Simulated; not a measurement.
Values are calculated unless marked as measured or tabulated.
The nobelium ion No2+, configuration [Rn] 5f13 7s1 (not the ground configuration).

Code: a radial shooting solver on a logarithmic mesh with Libxc functionals. Model: scalar-relativistic Kohn-Sham, r2SCAN, spin-unpolarised, spherical densities, finite nucleus; meta-GGA in the generalised Kohn-Sham scheme; Fermi nuclear charge, rms radius 5.9 fm (estimated from 0.836 A^(1/3) + 0.57 fm).

Energy parts (hartree):
total: -36545.0978
kinetic: 45166.0064
electron-nucleus: -94468.5507
Hartree: 13328.2684
exchange-correlation: -570.8219

Orbitals (lengths in bohr, moments of r in powers of bohr; r(max) is where P^2 peaks):
orbital  occ.  eigenvalue (hartree)      <r^2>    r(max)      <r>       <r^4>
1s          2             -5516.734  0.0001927  0.006631  0.01161   1.106e-07
2s          2             -1076.970   0.002837   0.04083  0.04868  0.00001432
2p          6             -857.3510   0.002707   0.03612  0.04691  0.00001475
3s          2             -281.7106    0.01822    0.1165   0.1260   0.0005031
3p          6             -221.9781    0.02051    0.1220   0.1328   0.0006589
3d         10             -178.1440    0.01728    0.1005   0.1216   0.0005190
4s          2             -76.73447    0.08232    0.2584   0.2701    0.009654
4p          6             -57.26498    0.09915    0.2812   0.2955     0.01424
4d         10             -40.47341     0.1072    0.2838   0.3054     0.01749
4f         14             -23.73922     0.1006    0.2425   0.2946     0.01741
5s          2             -18.39231     0.3348    0.5249   0.5474      0.1562
5p          6             -12.15170     0.4339    0.5889   0.6219      0.2672
5d         10              -6.33203     0.5809    0.6540   0.7153      0.5065
5f         13              -1.02121      1.234    0.7787    1.008       3.156
6s          2              -3.17411      1.604     1.095    1.198       3.704
6p          6              -1.70906      2.571     1.334    1.512       9.940
7s          1              -0.65094      10.46     2.748    3.063       157.7

The highest occupied level is 7s at -17.713 eV. The electron density at the nucleus is 1.636e+07 e/bohr^3 (large components only). The density falls to 0.001 e/bohr^3 at r = 4.08 bohr. Summed over all electrons, <r^2> = 57.81 bohr^2, which gives a Langevin (diamagnetic) susceptibility term of -45.8 x 10^-6 cm^3/mol.

The run behind this took 0.19 s of wall time on one thread (processor not recorded).
